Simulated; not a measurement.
C14H10N2O4W⁻, that is trans-W(py)2(CO)4 with one electron more. The state is a doublet with charge -1. Geometry r2SCAN-D4/def2-SVP, that of the neutral singlet.

```csv
atom,x (Å),y (Å),z (Å)
W1,0.000,0.001,-0.001
N2,-1.944,0.294,1.049
C3,-2.108,1.268,1.978
C4,-3.305,1.481,2.654
C5,-4.404,0.665,2.378
C6,-4.244,-0.341,1.423
C7,-3.016,-0.493,0.788
H8,-1.232,1.890,2.172
H9,-3.362,2.287,3.390
H10,-5.357,0.808,2.893
H11,-5.064,-1.015,1.160
H12,-2.862,-1.271,0.037
N13,1.944,-0.294,-1.050
C14,2.223,0.340,-2.215
C15,3.425,0.182,-2.898
C16,4.405,-0.666,-2.377
C17,4.126,-1.323,-1.177
C18,2.901,-1.114,-0.551
H19,1.439,0.996,-2.598
H20,3.578,0.726,-3.833
H21,5.358,-0.810,-2.892
H22,4.848,-2.000,-0.715
H23,2.655,-1.615,0.388
C24,1.044,1.478,0.948
O25,1.760,2.274,1.397
C26,-0.573,-1.548,-1.203
O27,-0.753,-2.424,-1.943
C28,-0.807,1.354,-1.299
O29,-1.391,2.124,-1.943
C30,0.335,-1.282,1.553
O31,0.382,-1.971,2.487
```

In the def2 sets W takes a core potential; there is no spin–orbit coupling. LC-ωPBE has ω = 0.4 bohr⁻¹. Single mean-field runs in def2-TZVP are fitted with def2-universal-jkfit. At PBE-D4/def2-TZVP, revPBE-D4/def2-TZVP, r2SCAN-D4/def2-TZVP, PBE0-D4/def2-TZVP the highest occupied level of the charge -1 doublet lies above zero (up to 1.35 eV). By energy differences its removal costs 0.58 eV (vertical, to the charge 0 singlet, at revPBE-D4/def2-TZVP); self-interaction error and the lack of diffuse functions both raise the level. At PBE-D4/def2-TZVP, revPBE-D4/def2-TZVP, r2SCAN-D4/def2-TZVP the gap within one spin of the charge -1 doublet nearly closes, so an electron or hole may be smeared out by delocalisation error.

Problem. Estimate the α-spin orbital energies around the gap (eV) with PBE-D4/def2-TZVP, revPBE-D4/def2-TZVP, r2SCAN-D4/def2-TZVP, PBE0-D4/def2-TZVP, LC-ωPBE/def2-TZVP.

Solution. 
```
orbital  PBE-D4/def2-TZVP  revPBE-D4/def2-TZVP  r2SCAN-D4/def2-TZVP  PBE0-D4/def2-TZVP  LC-ωPBE/def2-TZVP
HOMO−13             -5.66                -5.59                -6.11              -7.34             -10.23
HOMO−12             -5.66                -5.59                -6.11              -7.34             -10.12
HOMO−11             -5.37                -5.31                -5.76              -6.93              -9.91
HOMO−10             -5.37                -5.31                -5.76              -6.93              -9.47
 HOMO−9             -4.77                -4.69                -5.04              -6.20              -9.03
 HOMO−8             -4.11                -4.02                -4.43              -5.37              -8.41
 HOMO−7             -4.11                -4.02                -4.43              -5.37              -8.17
 HOMO−6             -3.84                -3.76                -4.13              -5.25              -7.10
 HOMO−5             -3.41                -3.31                -3.61              -4.47              -7.09
 HOMO−4             -3.41                -3.31                -3.61              -4.46              -6.08
 HOMO−3             -1.84                -1.76                -2.02              -2.68              -4.58
 HOMO−2             -0.87                -0.79                -1.00              -1.67              -3.64
 HOMO−1             -0.87                -0.78                -0.99              -1.62              -3.46
   HOMO              1.25                 1.35                 1.21               0.94              -0.82
   LUMO              1.25                 1.35                 1.22               1.53               3.04
 LUMO+1              1.26                 1.36                 1.29               1.94               3.72
 LUMO+2              1.77                 1.89                 1.92               2.66               3.84
 LUMO+3              1.83                 1.93                 1.92               2.67               4.77
 LUMO+4              1.84                 1.93                 1.97               2.74               4.83
 LUMO+5              1.84                 1.95                 2.03               2.81               5.02
 β HOMO             -0.82                -0.74                -0.93              -1.58              -3.39
 β LUMO              1.29                 1.38                 1.31               1.94               3.04
```

Wall times with 31 atoms in the input: PBE-D4/def2-TZVP single point, 9.1 s; PBE0-D4/def2-TZVP single point, 13 s; revPBE-D4/def2-TZVP single point, 13 s; r2SCAN-D4/def2-TZVP single point, 13 s; LC-wPBE/def2-TZVP single point, 14 s. They ran on one NVIDIA H100 GPU, with 2 threads of AMD EPYC 7R13. Launch command: `dft run in.yaml --threads 2 --pin off --events-out ev --progress --plain --max-ram 20480MiB --backend cuda --devices 0, --max-vram 18GiB`. The times give a sense of scale, and aren't a controlled comparison. The hosts and some GPUs were shared, so the times are rough. The program was a development build.
